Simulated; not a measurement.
**Which method gave which barrier?**

Saddle point of CH$_{8}$AsBO$_{2}$, closed shell (CH₅BO₂ ([CH3][B]([OH])[OH]) + AsH₃ → BAsH₄O₂ ([OH][B]([OH])[AsH2]) + CH₄; bonds formed: B1–As6, C2–H5; bonds broken: B1–C2, H5–As6), PBE0-D4/def2-TZVP structure:

| atom | x (Å) | y (Å) | z (Å) |
| --- | --- | --- | --- |
| B1 | -0.4285 | -0.0964 | -0.4170 |
| C2 | 0.0810 | -0.8374 | 1.1216 |
| O3 | -0.0849 | -0.9133 | -1.5067 |
| O4 | -1.7316 | 0.3563 | -0.1652 |
| H5 | 0.5422 | 0.2963 | 0.3836 |
| As6 | 0.8836 | 1.7335 | -0.8608 |
| H7 | -0.0349 | -0.2616 | 2.0397 |
| H8 | -0.7413 | -1.5571 | 1.0693 |
| H9 | 1.0327 | -1.3652 | 1.0939 |
| H10 | -0.6645 | -1.6767 | -1.5701 |
| H11 | -2.1155 | 0.7692 | -0.9420 |
| H12 | 2.2846 | 1.1492 | -0.7518 |
| H13 | 0.9770 | 2.4034 | 0.5053 |

Basis: def2-TZVPP, with def2-QZVPP for the basis limit; cores frozen in the correlated methods. Filled d shells of the heavier atoms are correlated. The def2 sets are not built for correlating such inner shells, so the correlated values are less sure here. Extrapolation: Hartree–Fock as exp(−7.88 √X), correlation as X^−2.97. Four methods, as single points on the PBE0-D4 structures, gave these electronic barriers from the start structure: 1.660, 2.163, 2.650, 3.385 eV.

(1) The methods were, in alphabetical order, BHLYP-D4, HF, PBE0-D4, SPW92. Which gave which? (Judge from chemistry; the calculation decides.)

T1 diagnostic: at most 0.012.

## Answers

(1) The calculation gives: SPW92 1.660; PBE0-D4 2.163; BHLYP-D4 2.650; HF 3.385 eV. For comparison, CCSD(T) at an estimated basis limit (MP2 extrapolated from triple and quadruple zeta, plus CCSD(T) − MP2 in triple zeta) gives 2.402 eV.

Labels in which every atom is bracketed show which atoms are joined, not bond orders.

For scale, one of the runs: CCSD(T)/def2-TZVPP, 284 basis functions, launched by `dft run in.yaml --threads 8 --pin off --events-out ev --progress --plain --max-ram 19148MiB`. The run took 4.9 min on 8 CPU threads of an Arm Neoverse V1 (shared host), with 8.7 GiB of host memory at its peak.
